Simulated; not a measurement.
Reactions of CH$_{6}$AlFSi (`F[SiH2][CH2][AlH2]`).

Gas-phase electronic energies from the program, PBE0-D4/def2-TZVP geometries. CBS: MP2 limit from def2 TZ/QZ plus the TZ coupled-cluster correction, frozen cores. This one scheme is used for every species. For Se outer-core shells are correlated without core-valence functions, which leaves a few kJ/mol of doubt a bond. Scalar relativity is left out up to krypton. Each species was taken in one conformer, which may not be the lowest.

Task: Order these by ΔE at CCSD(T)/CBS, lowest first. (Estimate.)
A. `F[SiH2][CH2][AlH2]` + `[AlH2][SH]` → `F[SiH2][S][AlH2]` + `[CH3][AlH2]`
B. `F[SiH2][CH2][AlH2]` + `B[SeH]` → `B[Se][SiH2]F` + `[CH3][AlH2]`
C. `F[SiH2][CH2][AlH2]` + H₂ → `[AlH3]` + `C[SiH2]F`
D. `F[SiH2][CH2][AlH2]` + `CN[SiH3]` → `CN([SiH3])[SiH2]F` + `[CH3][AlH2]`

Result: D (-14.1 kcal/mol), A (-11.7 kcal/mol), B (-8.8 kcal/mol), C (-0.4 kcal/mol).

Largest T1 diagnostic: 0.013, for `B[SeH]`.

Wall times of runs on species here: PBE0-D4/def2-TZVP vibrational analysis (9 runs), 0.15 s to 2.9 min each. They ran on 2 threads of AMD EPYC 7R13 or Arm Neoverse V1 (where recorded). Some shared hosts; development build.
